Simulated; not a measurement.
Reactions of `C[C](=O)[GeH3]`.

Gas-phase electronic energies from the program, PBE0-D4/def2-TZVP geometries. CCSD(T)/CBS adds triple-zeta CCSD(T) − MP2 to the extrapolated MP2 energy (def2 sets, frozen cores). This one scheme is used for every species. DFT in def2-TZVPP. Open shells (•) are unrestricted, without spin–orbit coupling. For Ge outer-core shells are correlated without core-valence functions, which leaves a few kJ/mol of doubt a bond. Scalar relativity is left out up to krypton. Each species was taken in one conformer, which may not be the lowest.

```
                                                                     reaction  CCSD(T)/CBS(def2) (kcal/mol)
                                        `C[C](=O)[GeH3]` → `C=[CH][GeH2][OH]`                             ?
                                          `C[C](=O)[GeH3]` → `C[CH2][Ge][OH]`                         -25.7
                   `C[C](=O)[GeH3]` + `CC(N)O` → `N[CH](O)[GeH3]` + `CC(C)=O`                           3.7
            `C[C](=O)[GeH3]` + `C[SiH](O)O` → `O[SiH](O)[CH2][GeH3]` + `CC=O`                          -4.2
                                          `C[C](=O)[GeH3]` → `C=[C](O)[GeH3]`                           8.8
                    `C[C](=O)[GeH3]` + `OC(O)=S` → `OC(=S)[O][GeH3]` + `CC=O`                             ?
                                          `C[C](=O)[GeH3]` → `O=C[CH2][GeH3]`                          -3.5
                                         `C[C](=O)[GeH3]` → `CC=O` + `[GeH2]`                             ?
`C[C](=O)[GeH3]` + `F[Si](F)(F)[SiH3]` → `F[Si](F)(F)[GeH3]` + `CC(=O)[SiH3]`                          -3.7
                                     `C[C](=O)[GeH3]` → `C[C]=O`• + `[GeH3]`•                          67.2
```

(1) Fill in the missing values. (An estimate is asked.)

Largest T1 diagnostic: 0.019, for `C[C]=O`•.

Answers

(1) Computed: `C[C](=O)[GeH3]` → `C=[CH][GeH2][OH]`: -14.3 kcal/mol; `C[C](=O)[GeH3]` + `OC(O)=S` → `OC(=S)[O][GeH3]` + `CC=O`: -13.4 kcal/mol; `C[C](=O)[GeH3]` → `CC=O` + `[GeH2]`: +34.9 kcal/mol.

Wall-clock times of runs on species here (3 to 13 atoms): PBE0-D4/def2-TZVPP single point (19 runs), 0.55 to 3.5 s each on 2 to 4 threads, plus one NVIDIA H100 GPU for one of the runs; PBE0-D4/def2-TZVP relaxation (19 runs), 2.7 to 79 s each on 2 to 4 threads, plus one NVIDIA H100 GPU for one of the runs; PBE0-D4/def2-TZVP vibrational analysis (14 runs), 3 s to 2.3 min each on 2 to 4 threads; CCSD(T)/def2-TZVPP single point (19 runs), 1.2 s to 3.4 min each on 2 to 4 threads, plus one NVIDIA H100 GPU for one of the runs. They ran on various AMD EPYC, Arm Neoverse and Intel Xeon processors (where recorded). Some hosts and some GPUs were shared, and the program was a development build.
